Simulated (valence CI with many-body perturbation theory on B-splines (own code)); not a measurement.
**Md³⁶⁺: E2, M1 decay**

Computed by configuration interaction combined with many-body perturbation theory (CI+MBPT): five valence electrons over a frozen Dirac-Fock core [Kr] 4d10 4f14, radial functions for each j: 9 s, 9 p, 8 d, 6 f, 3 g, 1 h, with the one-electron correlation potential Σ1, the two-electron term Σ2, the three-electron term Σ3, Breit, model QED; selected CI, second order for the rest (own B-spline code, finite nucleus).

No measured spectrum was set against this ion. As an estimate, large intervals hold to a few tenths of a per cent, small ones and those within an open d or f shell to about a per cent. The list stops below the first excitations out of the core.

Lines 1 to 6 of 6 in falling wavelength, among levels below 255.89 eV, chosen from the decays that carry over 1 % of a level's rate. Wavelengths and rates use the calculated energies. Electric multipoles are in the length gauge, E1 and E2 with the static RPA response of the core. S is in atomic units (e²a₀⁴ for E2 and M2, e²a₀⁶ for E3), for M1 in squared Bohr magnetons. Weak lines are less certain than strong ones. Lines between different terms over intervals too small for the method are left out, as are lines whose strength nearly cancels.

Levels are named by their leading jj configuration (3d3/2^4 stands for four electrons in 3d with j = 3/2), which in mixed levels can hold well under half, so a name can repeat and another be missing.

```csv
λ vac (nm),Upper,Lower,Type,A (s⁻¹),S (a.u.)
9.789,(5s^2 5p1/2 5p3/2^2) J=3/2,(5s^2 5p1/2^2 5p3/2) J=3/2,M1,1.82e+07,2.54e+00
9.789,(5s^2 5p1/2 5p3/2^2) J=3/2,(5s^2 5p1/2^2 5p3/2) J=3/2,E2,1.06e+06,3.40e-02
9.501,(5s^2 5p1/2 5p3/2^2) J=5/2,(5s^2 5p1/2^2 5p3/2) J=3/2,E2,4.03e+06,1.67e-01
9.501,(5s^2 5p1/2 5p3/2^2) J=5/2,(5s^2 5p1/2^2 5p3/2) J=3/2,M1,3.12e+06,5.95e-01
9.147,(5s^2 5p1/2 5p3/2^2) J=1/2,(5s^2 5p1/2^2 5p3/2) J=3/2,M1,1.04e+07,5.90e-01
9.147,(5s^2 5p1/2 5p3/2^2) J=1/2,(5s^2 5p1/2^2 5p3/2) J=3/2,E2,3.38e+06,3.87e-02
```

The run behind this took 2.6 min of wall time on one thread of Arm Neoverse V1. The host was shared, so the time is rough.
